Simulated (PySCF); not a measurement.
A side-by-side comparison of computed properties.

First species: HC≡CCF(CH3)2, C5H7F.
Geometry (PBE0-D3(BJ)/def2-SVP, Å), atoms numbered from 1 in this order:
```xyz
13
C5H7F angstrom
C      2.413    0.680    0.299
C      1.220    0.476    0.295
C     -0.227    0.214    0.276
C     -0.828    0.617   -1.062
C     -0.515   -1.236    0.633
F     -0.822    1.006    1.252
H      3.472    0.863    0.306
H     -0.637    1.682   -1.254
H     -0.391    0.027   -1.879
H     -1.915    0.449   -1.038
H     -1.603   -1.398    0.650
H     -0.062   -1.915   -0.103
H     -0.105   -1.466    1.625
```

Second species: C2H8N2OSi2.
SMILES: `CO[SiH2]N[SiH2]C#N`

Levels: B3LYP/def2-SVPD for dipole moment, HOMO energy, LUMO energy, HOMO–LUMO gap, static isotropic polarisability and electronic spatial extent ⟨r²⟩ about the centre of nuclear charge; TDDFT B3LYP/def2-SVPD for lowest singlet excitation; TDA B3LYP/def2-SVPD for lowest triplet excitation (Tamm–Dancoff); ΔSCF B3LYP/def2-SVPD for vertical ionisation energy; PBE0-D3(BJ)/def2-SVP for rotational constant A and rotational constant C. Geometries: PBE0-D3(BJ)/def2-SVP. Each structure is a single optimised conformer of the isolated species, non-relativistic unless stated; the electronic structure was computed with PySCF and density fitting.

Dipoles, sizes and rotational constants follow the conformer. The torsions of the flexible species, by atom-mapped SMILES:
- `[CH3:1][O:2][SiH2:3][NH:4][SiH2:5][C:6]#[N:7]`: C1–O2–Si3–N4 180°, O2–Si3–N4–Si5 -178°, Si3–N4–Si5–C6 180°

Q: Which has the higher static isotropic polarisability?

A: The second: 91.4 au against 60.9 au, a difference of 30.5 au.

Q: Which of the two has the higher LUMO energy, and by how much?

A: The first: 0.10 eV against -1.08 eV, a difference of 1.18 eV.

Q: Which has the higher dipole moment?

A: The second: 4.46 D against 1.95 D, a difference of 2.51 D.

Q: Which of the two has the higher rotational constant A, and by how much?

A: The second: 5.084 GHz against 4.849 GHz, a difference of 0.235 GHz.

Q: Which of the two has the higher rotational constant C, and by how much?

A: The first: 2.695 GHz against 0.585 GHz, a difference of 2.110 GHz.

Q: Which has the higher S1 energy?

A: The first: 6.27 eV against 5.68 eV, a difference of 0.59 eV.

Q: Which of the two has the higher HOMO–LUMO gap, and by how much?

A: The first: 7.96 eV against 6.70 eV, a difference of 1.26 eV.

Q: Which has the higher T1 energy?

A: The second: 5.43 eV against 5.30 eV, a difference of 0.13 eV.

On the first: The ΔSCF ionisation energy exceeds −ε(HOMO) by 2.49 eV with B3LYP. S1 lies 1.69 eV below the HOMO–LUMO gap; its leading configuration is HOMO→LUMO, weight 0.93.

On the second: S1 lies 1.02 eV below the HOMO–LUMO gap; its leading configuration is HOMO→LUMO, weight 0.98. The ΔSCF ionisation energy exceeds −ε(HOMO) by 2.05 eV with B3LYP.

Wall time of the runs with 13 to 15 atoms in the input: PBE0-D3(BJ)/def2-SVP geometry optimisation (2 runs), 21 to 42 s each; TDDFT B3LYP/def2-SVPD (2 runs), 69 s to 2.4 min each. They ran on one thread (processor not recorded). Each time covers all that its run computed.
